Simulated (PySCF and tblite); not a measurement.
Values are calculated unless marked as measured or tabulated.
## Barrier and rate of a ring inversion

System: C4H6F2S, numbered as in [F:1][C:2]1([F:3])[CH2:4][CH2:5][S:6][CH2:7]1.

Motion: inversion of the 5-membered ring (2–4–5–6–7). Geometries: B3LYP-D3(BJ)/def2-SVP; energies: CAM-B3LYP/pcSseg-1 + D3(BJ); zero-point and thermal terms from GFN2-xTB harmonic modes (soft modes blended into free rotors). Rates follow Eyring's equation with the number of equivalent paths and no tunnelling. Programs: tblite and PySCF.

```
                              point  symmetry  E(GFN2) kcal/mol  E(DFT) kcal/mol  ZPE change kcal/mol  lowest mode cm⁻¹  dipole D
 start (between envelope and twist)        C1               0.0              0.0                 0.00                49      1.54
saddle (between envelope and twist)        C1               2.0              2.3                -0.07               98i      2.09
   end (between envelope and twist)        C1               0.0              0.0                 0.00                46      1.54
```

| Quantity | Value |
| --- | --- |
| Electronic barrier | 2.3 kcal/mol |
| Barrier with zero-point energy | 2.2 kcal/mol |
| ΔH‡ (298 K) | 1.8 kcal/mol |
| ΔS‡ (298 K, symmetry apart) | -2.9 cal/(mol K) |
| Paths | 2 equivalent paths |
| End point | the same structure with atoms interchanged, or its mirror image |
| Mean lifetime of the start against this motion at 298 K | 6.6 ps |
| Cost | 3.3 min on 1 thread of Intel Xeon Platinum 8488C, on a host shared with other jobs (rough), peak memory 0.8 GiB, launched as `OMP_NUM_THREADS=1 python ens_run.py task.json out` |

```tsv
T/K	ΔG‡ kcal/mol	k s⁻¹
150	2.3	2.6×10⁹
200	2.4	2×10¹⁰
250	2.5	6.8×10¹⁰
298	2.6	1.5×10¹¹
350	2.7	2.9×10¹¹
400	2.9	4.5×10¹¹
500	3.2	8.6×10¹¹
```

ΔG and ΔG‡ leave out symmetry numbers and mirror images; rates count paths: 2 out.
